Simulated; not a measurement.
Calculated with an electronic-structure code (gas phase, PBE0-D4/def2-TZVP geometries, no zero-point term in ΔE). CCSD(T)/CBS adds triple-zeta CCSD(T) − MP2 to the extrapolated MP2 energy (def2 sets, frozen cores). DFT in def2-TZVPP. B3LYP here is the variant with VWN-RPA as its local correlation; programs differ in this. For Br outer-core shells are correlated without core-valence functions, which leaves a few kJ/mol of doubt a bond. Scalar relativity is left out up to krypton. One conformer a species, not always the lowest.

Reaction (ligand exchange at the Si–C bond): `[SiH3]CC(Cl)Cl` + `C=C(N)Br` → `C=C(Br)N[SiH3]` + `CC(Cl)Cl`

```
             level  ΔE (eV)
           ωB97X-V    -0.61
            B2PLYP    -0.65
             B3LYP    -0.64
     HF/def2-TZVPP    -0.74
   CCSD/def2-TZVPP    -0.64
CCSD(T)/def2-TZVPP    -0.63
     HF/def2-QZVPP    -0.75
     MP2/CBS(def2)    -0.66
```

**Question.** What does CCSD(T)/CBS give? (Best estimate.)

**Answer.** The program gave: -0.63 eV. The listed levels differ from it by 0.02, -0.02, -0.01, -0.11, -0.01, 0.00, -0.12, -0.03 eV.

Largest T1 diagnostic among the species: 0.010.

From PBE to PBE0 (25 % exact exchange), in def2-TZVPP and without D4, ΔE moves by −0.03 eV. In def2-TZVPP, CCSD(T) changes the Hartree–Fock value by +0.11 eV (the triples alone add +0.01 eV) and MP2 changes it by +0.09 eV.

CCSD(T)/CBS has its own doubt, a few kJ/mol and more with outer-core shells, so smaller differences from it don't rank the levels.

Wall-clock times of runs on species here (8 to 11 atoms): PBE0-D4/def2-TZVPP single point (4 runs), 3.3 to 4.9 s each; MP2/def2-QZVPP single point (4 runs), 20 to 38 s each; PBE0-D4/def2-TZVP relaxation (4 runs), 24 to 86 s each; CCSD(T)/def2-TZVPP single point (4 runs), 77 s to 5.9 min each. They ran on 2 to 4 threads of Arm Neoverse V1 or Arm Neoverse V2. The hosts were shared, and the program was a development build.
